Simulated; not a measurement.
Am18+, configuration [Xe] 4f14 5d9. Method: scalar-relativistic Kohn-Sham, PBE, spin-unpolarised, spherical densities, point nucleus; computed with a radial shooting solver on a logarithmic mesh with Libxc functionals.

Normalised radial functions P(r) = r R(r), r in bohr:

| r | 4f | 5p |
|---|---|---|
| 0.002015 | 0.0000 | 0.0195 |
| 0.002645 | 0.0000 | 0.0297 |
| 0.003444 | 0.0000 | 0.0446 |
| 0.004485 | 0.0000 | 0.0664 |
| 0.005886 | 0.0001 | 0.0988 |
| 0.007665 | 0.0002 | 0.1426 |
| 0.01006 | 0.0005 | 0.2026 |
| 0.0131 | 0.0012 | 0.2745 |
| 0.0172 | 0.0032 | 0.3551 |
| 0.02239 | 0.0078 | 0.4208 |
| 0.02916 | 0.0189 | 0.4407 |
| 0.03827 | 0.0451 | 0.3649 |
| 0.04983 | 0.0999 | 0.1584 |
| 0.06541 | 0.2124 | -0.1771 |
| 0.08517 | 0.4091 | -0.5014 |
| 0.1118 | 0.7289 | -0.5970 |
| 0.1456 | 1.1380 | -0.2648 |
| 0.1895 | 1.5518 | 0.3846 |
| 0.2488 | 1.8094 | 0.8573 |
| 0.324 | 1.7407 | 0.5757 |
| 0.4252 | 1.3374 | -0.4148 |
| 0.5537 | 0.8033 | -1.2963 |
| 0.7268 | 0.3460 | -1.4145 |
| 0.9464 | 0.1037 | -0.8812 |
| 1.232 | 0.0190 | -0.3243 |
| 1.617 | 0.0017 | -0.0615 |
| 2.106 | 0.0001 | -0.0056 |

4f: eigenvalue -798.65 eV, 0 radial nodes, <r> = 0.332 bohr, 90 % of the charge inside 0.511 bohr. 5p: eigenvalue -573.90 eV, 3 radial nodes at r = 0.0572, 0.163, 0.384 bohr, <r> = 0.684 bohr, 90 % of the charge inside 0.964 bohr.

Run time: the calculation behind this took 0.23 s of wall time on one thread (processor not recorded).
